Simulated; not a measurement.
The cobalt ion Co4+, configuration [Ne] 3s2 3p5.5 3d5 4d0.5 (fractional occupations, a model configuration).

Method: Dirac Kohn-Sham, Wu-Cohen GGA, spin-unpolarised, spherical densities, point nucleus; open shells fill j = l - 1/2 first; computed with a radial shooting solver on a logarithmic mesh with Libxc functionals.

Energy parts (eV):
| part | energy |
|---|---|
| total | -37730.903 |
| kinetic | 38304.656 |
| electron-nucleus | -88944.065 |
| Hartree | 14453.309 |
| exchange-correlation | -1544.803 |

Orbitals (lengths in bohr, moments of r in powers of bohr):
orbital  occ.  eigenvalue (eV)      <r>  small-component weight
1s1/2       2        -7661.155  0.05621                9.44e-03
2s1/2       2        -969.8159   0.2553                1.75e-03
2p1/2       2        -851.2577   0.2228                1.74e-03
2p3/2       4        -836.4229   0.2259                1.71e-03
3s1/2       2        -169.0718   0.7562                4.03e-04
3p1/2       2        -133.1539   0.7791                3.66e-04
3p3/2     3.5        -131.1557   0.7874                3.60e-04
3d3/2       4         -72.3063   0.8525                2.72e-04
3d5/2       1         -72.0490   0.8554                2.71e-04
4d3/2     0.5         -25.9052    2.820                4.92e-05
4d5/2       0         -25.8718    2.825                4.91e-05

The highest occupied level is 4d3/2 at -25.905 eV. Summed over all electrons, <r^2> = 14.81 bohr^2, which gives a Langevin (diamagnetic) susceptibility term of -11.7 x 10^-6 cm^3/mol. The density falls to 0.001 e/bohr^3 at r = 3.44 bohr.

The run behind this took 0.15 s (wall time) on one thread of Arm Neoverse N1. The host was shared with other jobs, which can slow a run.
